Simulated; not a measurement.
Species: neutral mendelevium. Configuration: [Rn] 5f13 7s2. Method: scalar-relativistic Kohn-Sham, LDA (Slater exchange, Perdew-Wang correlation), spin-polarised, spherical densities, finite nucleus; open shells are filled with parallel spins first (spin-orbit coupling, left out, can overturn this in heavy ions); Fermi nuclear charge, rms radius 5.89 fm (estimated from 0.836 A^(1/3) + 0.57 fm); hard spherical wall at 2 bohr; computed with a radial shooting solver on a logarithmic mesh with Libxc functionals.

Unscreened Slater integrals over Kohn-Sham orbitals (cm^-1). They are taken over the spin-up orbitals. Empty in this configuration: 6d.

integral    value
F0(7s,7s)  158550
F0(7s,5f)  175840
G3(7s,5f)   25224
F0(7s,6p)  157990
G1(7s,6p)   22610
F0(7s,6d)  155980
G2(7s,6d)   32852
F0(5f,5f)  204530
F2(5f,5f)  106850
F4(5f,5f)   71173
F6(5f,5f)   52713
F0(5f,6p)  175260
F2(5f,6p)   85280
G2(5f,6p)   52063
G4(5f,6p)   41685
F0(5f,6d)  171790
F2(5f,6d)   78683
F4(5f,6d)   48630
G1(5f,6d)   36410
G3(5f,6d)   35332
G5(5f,6d)   29736
F0(6p,6p)  160950
F2(6p,6p)   93736
F0(6p,6d)  158010
F2(6p,6d)   88649
G1(6p,6d)  102910
G3(6p,6d)   69711
F0(6d,6d)  155950
F2(6d,6d)   86682
F4(6d,6d)   62915

Derived for the open shells (J is the average intra-shell exchange parameter used in DFT+U). 5f: F4/F2 = 0.666, F6/F2 = 0.493, J = (286 F2 + 195 F4 + 250 F6)/6435 = 8954 cm^-1.

Run time: the calculation behind this took 0.34 s on one thread (processor not recorded).
